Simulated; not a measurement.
Charge is removed step by step from the 6p down level of neutral roentgenium, starting from [Hg] 5f14 6p(up 3, down 3) 6d10 7s1. Calculated with a radial shooting solver on a logarithmic mesh with Libxc functionals: scalar-relativistic Kohn-Sham, PBE, spin-polarised, spherical densities, finite nucleus; open shells are filled with parallel spins first (spin-orbit coupling, left out, can overturn this in heavy ions); Fermi nuclear charge, rms radius 6.05 fm (estimated from 0.836 A^(1/3) + 0.57 fm).

removed (e) = 0: E - E(0) (eV) 0.000; eigenvalue (eV) -56.056; E minus straight line (eV) 0.000
removed (e) = 0.125: E - E(0) (eV) 7.078; eigenvalue (eV) -57.419; E minus straight line (eV) -0.631
removed (e) = 0.25: E - E(0) (eV) 14.328; eigenvalue (eV) -58.817; E minus straight line (eV) -1.089
removed (e) = 0.375: E - E(0) (eV) 21.754; eigenvalue (eV) -60.247; E minus straight line (eV) -1.371
removed (e) = 0.5: E - E(0) (eV) 29.362; eigenvalue (eV) -61.708; E minus straight line (eV) -1.472
removed (e) = 0.625: E - E(0) (eV) 37.153; eigenvalue (eV) -63.197; E minus straight line (eV) -1.388
removed (e) = 0.75: E - E(0) (eV) 45.133; eigenvalue (eV) -64.712; E minus straight line (eV) -1.118
removed (e) = 0.875: E - E(0) (eV) 53.303; eigenvalue (eV) -66.254; E minus straight line (eV) -0.656
removed (e) = 1: E - E(0) (eV) 61.667; eigenvalue (eV) -67.819; E minus straight line (eV) 0.000

Removing the whole electron costs 61.667 eV by Delta-SCF, against 56.056 eV from minus the eigenvalue at the starting occupation. Slater's transition state (half an electron removed) gives 61.708 eV. Integrating minus the eigenvalue over the occupation (Janak's theorem) gives 61.784 eV. In this scalar-relativistic scheme the density is built from large components alone, so the theorem holds only approximately. The mean slope of the eigenvalue, de/dn, is 11.8 eV per electron.

Run times: 9 timed runs behind this took 0.44 to 0.51 s of wall time each (median 0.5 s), on one thread (processor not recorded).
